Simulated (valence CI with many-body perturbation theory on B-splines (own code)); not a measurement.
## Sensitivity of CI+MBPT for Md62+

Calculated by valence CI with perturbative core correlation (CI+MBPT): three valence electrons over a frozen Dirac-Fock core [Kr], radial functions for each j: 6 s, 6 p, 5 d, 5 f, 1 g, with the one-electron correlation potential Σ1 (screened to all orders), the two-electron term Σ2, the three-electron term Σ3, Breit, model QED; selected single and double excitations, second order for the rest, scaled by the run's own slope (own B-spline code, finite nucleus).

The last digits are not significant, and no measured levels were compared; by estimate large intervals hold to a few tenths of a per cent, small ones and those within an open d or f shell to about a per cent. The list stops below the first excitations out of the core. Only levels of the ground parity were solved; by the run's estimate the other parity begins above the list, which can be wrong where configurations are misplaced.

The reference run has the lowest level (4d3/2^3) J=3/2 and an ionisation energy of 4195.73 eV. Its largest variational space holds 2354 state functions.

Levels are named by their leading jj configuration (3d3/2^4 stands for four electrons in 3d with j = 3/2), which in mixed levels can hold well under half, so a name can repeat and another be missing. Letters in brackets count levels of one name in rising energy.

Changed runs:
A. Breit term on → off; QED terms on → off
B. correlating orbitals by l 3 3 3 3 1 → 4 4 1 0 0; scale of Σ1 1 → 0.9
C. logarithmic knot step 0.27 → 0.4; scale of Σ1 1 → 0
D. start configuration 4d3 → 4s3 (bad on purpose)

Excitation energies of the reference run in cm⁻¹, and shifts in cm⁻¹:

```tsv
Level	Reference	A	B	C
(4d3/2^2 4d5/2) J=5/2 [a]	724040	+10779	-787	-1800
(4d3/2^2 4d5/2) J=3/2	750183	+10050	-396	-1799
(4d3/2^2 4d5/2) J=9/2	774960	+14313	-251	-1807
(4d3/2^2 4d5/2) J=7/2	777806	+13109	-240	-1810
(4d3/2^2 4d5/2) J=1/2	778144	+10527	-34	-1801
(4d3/2^2 4d5/2) J=5/2 [b]	897207	+10354	+826	-1818
(4d3/2 4d5/2^2) J=7/2 [a]	1490420	+21896	-999	-3591
(4d3/2 4d5/2^2) J=9/2	1517670	+23977	-759	-3600
(4d3/2 4d5/2^2) J=3/2 [a]	1537870	+20112	-477	-3597
(4d3/2 4d5/2^2) J=1/2	1553360	+20637	-112	-3598
(4d3/2 4d5/2^2) J=5/2 [a]	1553670	+20797	-392	-3592
(4d3/2 4d5/2^2) J=11/2	1563630	+25914	-282	-3605
Ionisation energy (eV)	4195.73	+4.07	-0.48	-3.23
```

Run D: It gave no result: a shell was given more electrons than it holds. The program said: "a valence shell holds more than 4l+2 electrons".

Timing: 4 of the runs behind this took 23 to 31 s of wall time each, on one thread of Arm Neoverse V2. The hosts were shared with other jobs, which can slow a run.
